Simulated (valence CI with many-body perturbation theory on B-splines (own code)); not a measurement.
Results of a calculation; reference values are marked as such.
**Pa LXXXVII: magnetic and hyperfine properties of the levels**

Level of theory: relativistic CI+MBPT: three valence electrons over a frozen Dirac-Fock core [He], radial functions for each j: 11 s, 11 p, 9 d, 7 f, 5 g, 2 h, 1 i, with the one-electron correlation potential Σ1 (screened to all orders), the two-electron term Σ2, the three-electron term Σ3, Breit, model QED; selected single and double excitations, second order for the rest (own B-spline code, finite nucleus).

The last digits are not significant, and no measured levels were compared; by estimate large intervals hold to a few tenths of a per cent, small ones and those within an open d or f shell to about a per cent.

A/g_I is the dipole constant over the nuclear g factor μ/I (μ in nuclear magnetons, uniformly magnetised nucleus), B/Q the quadrupole constant per barn. Both hold the static response of the core; the bare values leave it out. Large factors of s and p1/2 electrons are usually good to 5 to 10 %; those of open d and f shells near neutrality can be off by tens of per cent, and small factors of p3/2, d and f electrons come from cancelling terms and can be off by a factor of two or in sign, in half-filled shells by more. B is blank for J = 1/2, where it vanishes, and for nearly pure S terms. Energies count from the lowest level.

Levels are named by their leading jj configuration (3d3/2^4 stands for four electrons in 3d with j = 3/2), which in mixed levels can hold well under half, so a name can repeat and another be missing. Letters in brackets count levels of one name in rising energy.

| Level | E (eV) | g | A/g_I (MHz) | A/g_I bare | B/Q (MHz/b) | B/Q bare |
| --- | --- | --- | --- | --- | --- | --- |
| (2s^2 2p1/2) J=1/2 | 0 | 0.583 | 2.30e+07 | 2.29e+07 |  |  |
| (2s 2p1/2^2) J=1/2 | 397 | 1.957 | 6.63e+07 | 6.56e+07 |  |  |
| (2s^2 2p3/2) J=3/2 | 3874 | 1.277 | 1690000 | 1720000 | 3490000 | 3500000 |
| (2s 2p1/2 2p3/2) J=3/2 [a] | 4156 | 1.591 | 1.49e+07 | 1.48e+07 | 2730000 | 2740000 |
| (2s 2p1/2 2p3/2) J=5/2 | 4199 | 1.273 | 1.89e+07 | 1.88e+07 | 3220000 | 3230000 |
| (2s 2p1/2 2p3/2) J=3/2 [b] | 4302 | 0.957 | -89900 | 9340 | 1640000 | 1640000 |
| (2s 2p1/2 2p3/2) J=1/2 | 4302 | 1.276 | -2.70e+07 | -2.67e+07 |  |  |
| (2p1/2^2 2p3/2) J=3/2 | 4708 | 1.284 | 1590000 | 1660000 | 3410000 | 3420000 |
| (2s 2p3/2^2) J=5/2 | 8048 | 1.400 | 1.47e+07 | 1.46e+07 | 255000 | 255000 |
| (2s 2p3/2^2) J=1/2 | 8195 | 1.904 | 6.68e+07 | 6.62e+07 |  |  |
| (2s 2p3/2^2) J=3/2 | 8196 | 1.148 | -1.14e+07 | -1.12e+07 | -205000 | -205000 |
| (2p1/2 2p3/2^2) J=3/2 | 8513 | 1.416 | -2690000 | -2580000 | 102000 | 102000 |
| (2p1/2 2p3/2^2) J=5/2 | 8534 | 1.139 | 5910000 | 5940000 | -8200 | -8210 |
| (2p1/2 2p3/2^2) J=1/2 | 8614 | 0.583 | 2.31e+07 | 2.30e+07 |  |  |
| (2p3/2^3) J=3/2 | 12446 | 1.271 | 1630000 | 1700000 | -3530000 | -3540000 |
| (2s^2 3s) J=1/2 | 17552 | 1.968 | 1.97e+07 | 1.96e+07 |  |  |
| (2s^2 3p1/2) J=1/2 | 17678 | 0.641 | 7060000 | 7040000 |  |  |
| (2s 2p1/2 3s) J=1/2 [a] | 17819 | 2.343 | 3.89e+07 | 3.85e+07 |  |  |
| (2s 2p1/2 3s) J=3/2 | 17852 | 1.497 | 3.65e+07 | 3.62e+07 | -162000 | -162000 |
| (2s 2p1/2 3s) J=1/2 [b] | 17898 | 0.641 | 3.40e+07 | 3.38e+07 |  |  |
| (2s 2p1/2 3p1/2) J=1/2 [a] | 17925 | 0.237 | -3130000 | -3000000 |  |  |
| (2s 2p1/2 3p1/2) J=3/2 | 17957 | 1.052 | 3.24e+07 | 3.21e+07 | -158000 | -159000 |
| (2s 2p1/2 3p1/2) J=1/2 [b] | 18027 | 1.867 | 6.77e+07 | 6.70e+07 |  |  |
| (2p1/2^2 3s) J=1/2 | 18284 | 1.970 | 1.93e+07 | 1.91e+07 |  |  |
| (2p1/2^2 3p1/2) J=1/2 | 18381 | 0.631 | 7150000 | 7120000 |  |  |
| (2s^2 3p3/2) J=3/2 | 18822 | 1.309 | 524000 | 537000 | 1120000 | 1120000 |
| (2s^2 3d3/2) J=3/2 | 18895 | 0.775 | 329000 | 329000 | 217000 | 218000 |
| (2s 2p1/2 3p3/2) J=3/2 [a] | 19088 | 1.376 | 2780000 | 2760000 | 1100000 | 1100000 |
| (2s 2p1/2 3p3/2) J=5/2 | 19122 | 1.285 | 1.76e+07 | 1.74e+07 | 933000 | 934000 |
| (2s 2p1/2 3p3/2) J=3/2 [b] | 19131 | 1.227 | 1.01e+07 | 1.01e+07 | 353000 | 353000 |
| (2s 2p1/2 3p3/2) J=1/2 | 19135 | 1.339 | -2.91e+07 | -2.88e+07 |  |  |
| (2s 2p1/2 3d3/2) J=3/2 [a] | 19147 | 0.577 | -5250000 | -5180000 | 211000 | 212000 |
| (2s^2 3d5/2) J=5/2 | 19181 | 1.182 | 864000 | 859000 | 261000 | 263000 |
| (2s 2p1/2 3d3/2) J=5/2 | 19183 | 0.974 | 1.82e+07 | 1.80e+07 | 67400 | 68400 |
| (2s 2p1/2 3d3/2) J=3/2 [b] | 19203 | 1.110 | 1.77e+07 | 1.75e+07 | 164000 | 164000 |
| (2s 2p1/2 3d3/2) J=1/2 | 19208 | 0.448 | -2.95e+07 | -2.93e+07 |  |  |
| (2s 2p1/2 3d5/2) J=5/2 [a] | 19439 | 1.285 | 3880000 | 3830000 | 230000 | 231000 |
| (2s 2p1/2 3d5/2) J=7/2 | 19474 | 1.201 | 1.30e+07 | 1.29e+07 | 63000 | 64100 |
| (2s 2p1/2 3d5/2) J=3/2 | 19486 | 1.147 | -1.60e+07 | -1.58e+07 | 208000 | 209000 |
| (2s 2p1/2 3d5/2) J=5/2 [b] | 19488 | 1.073 | 1530000 | 1540000 | 308000 | 309000 |

Take the isotope of mass number 231, with I = 3/2, μ = 1.99 μN and Q = -1.72 b. What is the hyperfine structure of (2p1/2^2 2p3/2) J=3/2?

From the table A = 2110000 MHz, B = -5870000 MHz. Shifts from the centre of gravity in MHz: F = 0: -1.52e+07, F = 1: -7270000, F = 2: 2820000, F = 3: 3280000.

The run behind this took 5.2 min of wall time on one thread of AMD EPYC 7R43 (Zen 3). The host was shared, so the time is rough.
